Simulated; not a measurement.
Values are calculated unless marked as measured or tabulated.
All-electron atom: At VI in [Kr] 4d10 4f14 5s2 5p5.5 5d10 6s2 5f0.5 (fractional occupations, a model configuration). Level of theory: scalar-relativistic Kohn-Sham, PBEsol, spin-unpolarised, spherical densities, finite nucleus; Fermi nuclear charge, rms radius 5.5391 fm (a radial shooting solver on a logarithmic mesh with Libxc functionals).

Radial electron density D(r) = 4 pi r^2 rho(r):

r (bohr)  D(r) (e/bohr)
0.001069          16.16
0.001437          24.16
0.001932          35.31
0.002597          50.10
0.003492          68.32
0.004732          88.93
0.006362          107.2
0.008554          118.4
0.0115            118.6
0.01546           110.3
0.02079           106.4
0.02795           122.0
0.03758           151.6
0.05052           162.0
0.06793           139.1
0.09132           130.0
0.1228            152.3
0.1664            132.0
0.2237            90.49
0.3008            102.4
0.4044            91.21
0.5437            46.37
0.731             30.00
0.9828            22.66
1.321             11.29
1.777             4.078
2.388             1.025
3.211            0.1478
4.317           0.01275
5.805         0.0005315

D(r) has 4 maxima, at r = 0.00996, 0.0474, 0.131, 0.334 bohr, and minima at 0.0195, 0.0836, 0.237 bohr, inside which lie 1.86, 10.91, 30.07 electrons.

The run behind this took 0.16 s of wall time on one thread (processor not recorded).
